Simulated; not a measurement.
Total energies of C₈H₁₂AuN₄⁺ (relaxed from a model of [Au(NCMe)4]+, whose bonding it doesn't keep) from the program at PBE-D4/def2-TZVP, gas phase (1 Eh = 27.2114 eV = 2625.5 kJ/mol). The reference geometry is relaxed at PBE-D4/def2-SVP.

Cartesian coordinates in Å:
```
Au 0.4281 1.3321 -1.0921
N -1.2199 1.0050 -2.1260
C -2.1634 0.7831 -2.7726
C -3.3321 0.5091 -3.5803
H -3.0233 0.0821 -4.5560
H -3.8974 1.4458 -3.7603
H -3.9909 -0.2164 -3.0618
N -0.8556 -0.4063 1.2267
C -1.4565 -0.2234 2.2155
C -2.2029 0.0031 3.4449
H -1.6248 -0.3568 4.3191
H -3.1696 -0.5381 3.4148
H -2.4077 1.0842 3.5778
N 2.0885 1.7763 -0.1219
C 3.1074 1.9983 0.3977
C 4.3762 2.2732 1.0363
H 5.1926 1.7697 0.4799
H 4.3662 1.8985 2.0796
H 4.5672 3.3653 1.0467
N 1.4887 -1.2805 -1.5653
C 1.1607 -2.1977 -0.9150
C 0.7286 -3.3115 -0.0861
H 0.0144 -2.9349 0.6734
H 1.5944 -3.7742 0.4276
H 0.2310 -4.0863 -0.7022
```

| state | geometry | energy (Eh) |
| --- | --- | --- |
| charge 1 singlet | reference | -666.19958 |
| charge 2 doublet | reference | -665.76094 |
| charge 0 doublet | reference | -666.30572 |

In the def2 sets Au takes a core potential; there is no spin–orbit coupling.

Task: Work out the vertical ionisation energy to the doublet.

Result: E(charge 2 doublet) − E(charge 1 singlet) = -665.76094 − (-666.19958) = 0.43864 Eh = 11.94 eV. For comparison, −ε of the highest occupied level is 9.33 eV at this level, 2.61 eV less.

Task: Work out the vertical electron affinity, to the doublet.

Result: E(charge 1 singlet) − E(charge 0 doublet) = -666.19958 − (-666.30572) = 0.10614 Eh = 2.89 eV.

Task: Give the fundamental gap IE − EA, the Mulliken electronegativity (IE + EA)/2 and the hardness (IE − EA)/2.

Result: From the values in Eh: IE − EA = 0.43864 − 0.10614 = 0.33250 Eh = 9.05 eV; (IE + EA)/2 = 7.41 eV; (IE − EA)/2 = 4.52 eV. The HOMO–LUMO gap of the same run is 4.33 eV, 4.72 eV smaller than the fundamental gap.

Cost: 3 timed runs behind this (PBE-D4/def2-TZVP single point; inputs of 25 atoms) needed 12 to 54 s of wall time each, on 6 threads of Intel Xeon at 2.5 GHz. Launch command: `dft run in.yaml --threads 6 --pin off --events-out ev --progress --plain --max-ram 7833MiB`. The hosts were shared with other jobs. The program was a development build.
